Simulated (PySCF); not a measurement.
PySCF input (M06-2X/def2-TZVPD):

```python
from pyscf import gto, scf, dft

mol = gto.M(
    atom='''
    Pb    0.00370110   -0.00395228    0.48272304
    Cl    1.30562040    1.59907514   -1.16127885
    Cl   -1.32347278   -1.58001119   -1.16714994
    ''',
    basis='def2-tzvpd',
    ecp='def2-tzvp',
    charge=-1,
    spin=1,
    verbose=4,
)

mf = dft.UKS(mol, xc='m062x').density_fit(auxbasis='def2-universal-jkfit')
mf.grids.level = 4
mf.conv_tol = 1e-9
mf.max_cycle = 100
mf.max_memory = 1500
mf.kernel()
if not mf.converged:
    mf = mf.newton()
    mf.kernel(mf.make_rdm1())
for _ in range(2):
    mo, _, stable, _ = mf.stability(return_status=True)
    if stable:
        break
    mf.kernel(mf.make_rdm1(mo, mf.mo_occ))
mf.analyze()
```

Output:

```
ECP def2-tzvp not found for  Cl
PySCF version 2.14.0

[INPUT] verbose = 4
[INPUT] num. atoms = 3
[INPUT] num. electrons = 57
[INPUT] charge = -1
[INPUT] spin (= nelec alpha-beta = 2S) = 1
[INPUT] symmetry False subgroup None
[INPUT] Mole.unit = angstrom
[INPUT] Symbol           X                Y                Z      unit          X                Y                Z       unit  Magmom
[INPUT]  1 Pb     0.003701100000  -0.003952280000   0.482723040000 AA    0.006994065360  -0.007468726768   0.912214339617 Bohr   0.0
[INPUT]  2 Cl     1.305620400000   1.599075140000  -1.161278850000 AA    2.467264978645   3.021814067201  -2.194498980750 Bohr   0.0
[INPUT]  3 Cl    -1.323472780000  -1.580011190000  -1.167149940000 AA   -2.501001087517  -2.985788422848  -2.205593732903 Bohr   0.0

nuclear repulsion = 187.027923492735
number of shells = 50
number of NR pGTOs = 241
number of NR cGTOs = 148
basis = def2-tzvpd
ecp = def2-tzvp

******** <class 'pyscf.df.df_jk.DFUKS'> ********
method = DFUKS
initial guess = minao
damping factor = 0
level_shift factor = 0
DIIS = <class 'pyscf.scf.diis.CDIIS'>
diis_start_cycle = 1
diis_space = 8
diis_damp = 0
SCF conv_tol = 1e-09
SCF conv_tol_grad = None
SCF max_cycles = 100
direct_scf = False
number electrons alpha = 29  beta = 28
XC library pyscf.dft.libxc version 7.1.2
    S. Lehtola, C. Steigemann, M. J. T. Oliveira, and M. A. L. Marques,  SoftwareX 7, 1–5 (2018)
XC functionals = m062x
    Y. Zhao and D. G. Truhlar,  Theor. Chem. Acc. 120, 215 (2008)
    Y. Zhao and D. G. Truhlar,  Theor. Chem. Acc. 120, 215 (2008)
radial grids:
    Treutler-Ahlrichs [JCP 102, 346 (1995); DOI:10.1063/1.469408] (M4) radial grids

becke partition: Becke, JCP 88, 2547 (1988); DOI:10.1063/1.454033
pruning grids: <function nwchem_prune>
grids dens level: 4
symmetrized grids: False
atomic radii adjust function: <function treutler_atomic_radii_adjust>
small_rho_cutoff = 0
Set gradient conv threshold to 3.16228e-05
tot grids = 90720
******** <class 'pyscf.df.df.DF'> ********
auxbasis = def2-universal-jkfit
init E= -1080.91754997176
  alpha nocc = 29  HOMO = -0.555021139503127  LUMO = -0.489823317472508
  beta  nocc = 28  HOMO = -0.64580087614588  LUMO = -0.555021139503127

WARN: HOMO -0.555021139503127 >= LUMO -0.555021139503127

[...]
  beta  nocc = 28  HOMO = -0.157912508259402  LUMO = 0.0808868869591285
  HOMO = -0.042255839043  LUMO = 0.0808868869591  gap/eV = 3.35088
Extra cycle  E= -1113.33004973159  delta_E= -1.7e-10  |g|= 5.94e-06  |ddm|= 2.91e-05
converged SCF energy = -1113.33004973159  <S^2> = 0.75616418  2S+1 = 2.0061547
uhf_internal: lowest eigs of H = [0.09663674 0.13123637 0.2073252 ]
<class 'pyscf.df.df_jk.DFUKS'> wavefunction is stable in the internal stability analysis
**** SCF Summaries ****
Total Energy =                       -1113.330049731589042
Nuclear Repulsion Energy =             187.027923492734658
One-electron Energy =                -1992.463310430690171
Two-electron Energy =                  692.105337206366357
Two-electron Coulomb Energy =          764.793268585100009
DFT Exchange-Correlation Energy =      -72.687931378733708
HOMO-LUMO gap [eV] =                     3.350884252798077
**** MO energy ****
                             alpha | beta                alpha | beta
MO #1   energy= -102.418664215297  | -102.418298861552  occ= 1 | 1
MO #2   energy= -102.418662063288  | -102.41829670254   occ= 1 | 1
MO #3   energy= -9.58132009098971  | -9.58120343224812  occ= 1 | 1
MO #4   energy= -9.58131863192334  | -9.58120182976262  occ= 1 | 1
MO #5   energy= -7.30087246113553  | -7.30097666602546  occ= 1 | 1
MO #6   energy= -7.30086929759047  | -7.30097350911564  occ= 1 | 1
MO #7   energy= -7.29995790810645  | -7.29944934150258  occ= 1 | 1
MO #8   energy= -7.29995657941005  | -7.29944798078847  occ= 1 | 1
MO #9   energy= -7.29956026307284  | -7.29877141065158  occ= 1 | 1
MO #10  energy= -7.29955893347686  | -7.29877002767659  occ= 1 | 1
MO #11  energy= -5.53946771738981  | -5.53959451817771  occ= 1 | 1
MO #12  energy= -3.3379858019843   | -3.33909581683895  occ= 1 | 1
MO #13  energy= -3.33784283150861  | -3.33900139229908  occ= 1 | 1
MO #14  energy= -3.33337817729917  | -3.33155247360046  occ= 1 | 1
MO #15  energy= -0.790220423385475 | -0.790419160949465 occ= 1 | 1
MO #16  energy= -0.784602448018352 | -0.783814952486729 occ= 1 | 1
MO #17  energy= -0.783132984615217 | -0.775507597008574 occ= 1 | 1
MO #18  energy= -0.781969924323629 | -0.775263697295112 occ= 1 | 1
MO #19  energy= -0.781500300451282 | -0.774870886069477 occ= 1 | 1
MO #20  energy= -0.684608511807567 | -0.681392987147294 occ= 1 | 1
MO #21  energy= -0.674832221391389 | -0.673401751709499 occ= 1 | 1
MO #22  energy= -0.394576527770639 | -0.353724167173496 occ= 1 | 1
MO #23  energy= -0.211606057496704 | -0.210355115823089 occ= 1 | 1
MO #24  energy= -0.194583509993974 | -0.192451793891141 occ= 1 | 1
MO #25  energy= -0.19375115108755  | -0.186061936569159 occ= 1 | 1
MO #26  energy= -0.184067736396015 | -0.179058371191176 occ= 1 | 1
MO #27  energy= -0.177277806129625 | -0.176986917579312 occ= 1 | 1
MO #28  energy= -0.166138713420379 | -0.157912508259402 occ= 1 | 1
MO #29  energy= -0.0422558390429657 | 0.0808868869591285 occ= 1 | 0
MO #30  energy= 0.123047614292549  | 0.0982757122083942 occ= 0 | 0
MO #31  energy= 0.131890257942541  | 0.121173788090459  occ= 0 | 0
MO #32  energy= 0.13343764184957   | 0.125877223323007  occ= 0 | 0
MO #33  energy= 0.161485056390453  | 0.144216036634297  occ= 0 | 0
MO #34  energy= 0.17550291746379   | 0.156725982196651  occ= 0 | 0
MO #35  energy= 0.176508822760456  | 0.170348216403534  occ= 0 | 0
MO #36  energy= 0.193993445211255  | 0.176381331860027  occ= 0 | 0
MO #37  energy= 0.196784202995501  | 0.177472198658844  occ= 0 | 0
MO #38  energy= 0.199627416328016  | 0.182976626531317  occ= 0 | 0
MO #39  energy= 0.219224308184579  | 0.19741917598462   occ= 0 | 0
MO #40  energy= 0.227455499632258  | 0.199265061389181  occ= 0 | 0
MO #41  energy= 0.238153995388148  | 0.215248161623364  occ= 0 | 0
MO #42  energy= 0.239200779715161  | 0.222536189059865  occ= 0 | 0
MO #43  energy= 0.241288762933054  | 0.225555457080341  occ= 0 | 0
MO #44  energy= 0.311887416437779  | 0.25380024982317   occ= 0 | 0
MO #45  energy= 0.31213259235031   | 0.280075683760573  occ= 0 | 0
MO #46  energy= 0.316798956647078  | 0.289705103876623  occ= 0 | 0
MO #47  energy= 0.344339148203527  | 0.337969210680689  occ= 0 | 0
MO #48  energy= 0.368260379008439  | 0.358965510903435  occ= 0 | 0
MO #49  energy= 0.377593563220099  | 0.372200691104234  occ= 0 | 0
MO #50  energy= 0.383687007898412  | 0.374320513214605  occ= 0 | 0
MO #51  energy= 0.399071199703024  | 0.398056664221299  occ= 0 | 0
MO #52  energy= 0.411878907587832  | 0.403580021177243  occ= 0 | 0
MO #53  energy= 0.412531266564365  | 0.409803203356305  occ= 0 | 0
MO #54  energy= 0.413085804849413  | 0.409990833310375  occ= 0 | 0
MO #55  energy= 0.422047077221016  | 0.420445615694551  occ= 0 | 0
MO #56  energy= 0.457196234560493  | 0.434587973541695  occ= 0 | 0
MO #57  energy= 0.465093214477608  | 0.456850434455934  occ= 0 | 0
MO #58  energy= 0.483688379208109  | 0.471827630196602  occ= 0 | 0
MO #59  energy= 0.485788910571832  | 0.472462137070676  occ= 0 | 0
MO #60  energy= 0.495291755996805  | 0.48737499507229   occ= 0 | 0
MO #61  energy= 0.507973691712293  | 0.497930536492761  occ= 0 | 0
MO #62  energy= 0.541032999578858  | 0.536611181726238  occ= 0 | 0
MO #63  energy= 0.542079794740469  | 0.538468152991986  occ= 0 | 0
MO #64  energy= 0.586814658087395  | 0.583934074099391  occ= 0 | 0
MO #65  energy= 0.685053084304747  | 0.683446241273827  occ= 0 | 0
MO #66  energy= 0.687040591169747  | 0.686686952231863  occ= 0 | 0
MO #67  energy= 0.695344591079483  | 0.694876906646922  occ= 0 | 0
MO #68  energy= 0.710089670381852  | 0.704555189536771  occ= 0 | 0
MO #69  energy= 0.772827744805854  | 0.772962365258604  occ= 0 | 0
MO #70  energy= 0.780788990747187  | 0.788536615242644  occ= 0 | 0
MO #71  energy= 0.837232818527643  | 0.83505894019851   occ= 0 | 0
MO #72  energy= 0.837556333691271  | 0.835685524010673  occ= 0 | 0
MO #73  energy= 0.839643585709131  | 0.838066232634263  occ= 0 | 0
MO #74  energy= 0.84215373597563   | 0.840644638221465  occ= 0 | 0
MO #75  energy= 0.843015781156936  | 0.844378348815136  occ= 0 | 0
MO #76  energy= 0.866250174618631  | 0.866119439571222  occ= 0 | 0
MO #77  energy= 0.867014229935617  | 0.866538525474013  occ= 0 | 0
MO #78  energy= 0.879040365709893  | 0.877557036187188  occ= 0 | 0
MO #79  energy= 0.880763039050894  | 0.895875705146594  occ= 0 | 0
MO #80  energy= 0.899605688264352  | 0.900860075039197  occ= 0 | 0
MO #81  energy= 0.912715731630039  | 0.908125313028239  occ= 0 | 0
MO #82  energy= 0.9241537032273    | 0.931147637393079  occ= 0 | 0
MO #83  energy= 0.954223480901321  | 0.946907537479737  occ= 0 | 0
MO #84  energy= 0.970200587625887  | 0.963179909234843  occ= 0 | 0
MO #85  energy= 0.997820432717893  | 1.010900953461     occ= 0 | 0
MO #86  energy= 0.997827610111105  | 1.01147383003485   occ= 0 | 0
MO #87  energy= 1.00751013498785   | 1.01301885745115   occ= 0 | 0
MO #88  energy= 1.02210909814698   | 1.02130920208148   occ= 0 | 0
MO #89  energy= 1.08121193844566   | 1.0823756698559    occ= 0 | 0
MO #90  energy= 1.09174077292716   | 1.09617576624622   occ= 0 | 0
MO #91  energy= 1.25748536697613   | 1.24695126039697   occ= 0 | 0
MO #92  energy= 1.27071579287762   | 1.26779930351636   occ= 0 | 0
MO #93  energy= 1.27409053427518   | 1.27431323747453   occ= 0 | 0
MO #94  energy= 1.2822188748466    | 1.28725985320839   occ= 0 | 0
MO #95  energy= 1.31170676778598   | 1.30693769030776   occ= 0 | 0
MO #96  energy= 1.45183762052669   | 1.45304586041296   occ= 0 | 0
MO #97  energy= 1.46457014640639   | 1.4650964513536    occ= 0 | 0
MO #98  energy= 2.15373777138542   | 2.15318186038917   occ= 0 | 0
MO #99  energy= 2.15389775328065   | 2.15394442619038   occ= 0 | 0
MO #100 energy= 2.16875421715217   | 2.16891890632207   occ= 0 | 0
MO #101 energy= 2.17044099479703   | 2.1703252867421    occ= 0 | 0
MO #102 energy= 2.17854839952648   | 2.17893093239535   occ= 0 | 0
MO #103 energy= 2.17973525193896   | 2.1790505905816    occ= 0 | 0
MO #104 energy= 2.18188305302466   | 2.18037087983721   occ= 0 | 0
```
